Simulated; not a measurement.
`CB(F)O[SiH3]` + `FC(F)(F)C1=CC(C(F)(F)F)=[O+][Al-]([F])([F])[O]1` → `C[B-]1(F)OC(C(F)(F)F)=CC(C(F)(F)F)=[O+]1` + `[F][Al]([F])[O][SiH3]`  (redistribution)

Isolated molecules relaxed with PBE0-D4/def2-TZVP; ΔE leaves out vibrations. CCSD(T)/CBS is the MP2 limit (def2-TZVPP, def2-QZVPP) plus CCSD(T) − MP2 in def2-TZVPP, frozen cores. DFT in def2-TZVPP. HSE06 is defined as in plane-wave codes. One conformer a species, not always the lowest.

```tsv
level	ΔE (kcal/mol)	difference from CCSD(T)/CBS
BLYP-D4	27.2	1.9
HSE06-D4	26.1	0.8
ωB97X-V	26.0	0.7
PBE-QIDH	25.1	-0.2
PBE	25.5	0.2
revPBE	26.1	0.8
BLYP	27.4	2.1
r2SCAN	26.8	1.5
PBE0	26.3	1.0
r2SCAN0	27.2	1.9
BHLYP	28.7	3.4
CAM-B3LYP	27.1	1.8
MP2/def2-SVP	25.6	0.3
CCSD(T)/def2-TZVPP	24.3	-1.0
MP2/def2-QZVPP	23.7	-1.6
SCS-MP2/def2-QZVPP	25.0	-0.3
CCSD(T)/CBS	25.3	0
```

Largest T1 diagnostic among the species: 0.015.

At CCSD(T), def2-SVP lies +1.0 kcal/mol from the extrapolated value and def2-TZVPP −1.0 kcal/mol. From BLYP to BHLYP (50 % exact exchange), in def2-TZVPP and without D4, ΔE moves by +1.4 kcal/mol.

CCSD(T)/CBS has its own doubt, a few kJ/mol and more with outer-core shells, so smaller differences from it don't rank the levels.

Wall-clock times of runs on species here (8 to 20 atoms): BLYP-D4/def2-TZVPP single point (4 runs), 1.9 to 4.6 s each on 2 to 11 threads, plus one NVIDIA H100 GPU for 2 of the runs; PBE0-D4/def2-TZVP vibrational analysis (2 runs), 2 to 2.2 min each on 2 to 4 threads. They ran on AMD EPYC 7R13 or Arm Neoverse V1 (where recorded). Some hosts were shared, and the program was a development build.
